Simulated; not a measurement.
One composition, many first guesses: Si(OH)4. Multiplicity 1 throughout.

The numbers are results of PBE/def2-TZVP, restricted as run, not measurements.

```tsv
	start	first stationary point	final structure	point group	ΔE (kcal/mol)
A	trigonal monopyramidal	saddle of order 3 (Cs; tetrahedral; against the end: another conformation, H–O–Si–O torsions 0/35/60/87° against 37/81°)	same bonds, tetrahedral	S4	0.0
B	square planar	first-order saddle (D2h; square planar; against the end: O–Si 1.69 against 1.65 Å; sorted bond angles differing by up to 66°)	same bonds, four-coordinate with largest angles of 114° and 114°; against D: another conformation or arrangement	S4	1.8
C	tetrahedral	saddle of order 3 (Cs; tetrahedral; against the end: another conformation, H–O–Si–O torsions 0/35/60/88° against 37/81°)	same bonds, tetrahedral	S4	0.0
D	seesaw	minimum	same bonds, tetrahedral	S4	0.0
E	square pyramidal with the centre at the apex	minimum	same bonds, tetrahedral	S4	0.0
```

A symmetric start tends to keep its symmetry and may stop on a saddle point; such points were followed down their imaginary modes. ΔE is the electronic energy of the final structure above the lowest one found. Bonds are judged by distance (1.2 times the sum of covalent radii, 1.32 for bridging hydrogen, 1.5 where pieces are held stiffly; atoms across a flat four-ring of two O, N, S or halogen bridges, and doubly bridged s-block atoms, are not joined). An optimiser finds the nearest stationary point, so a lower structure may exist.
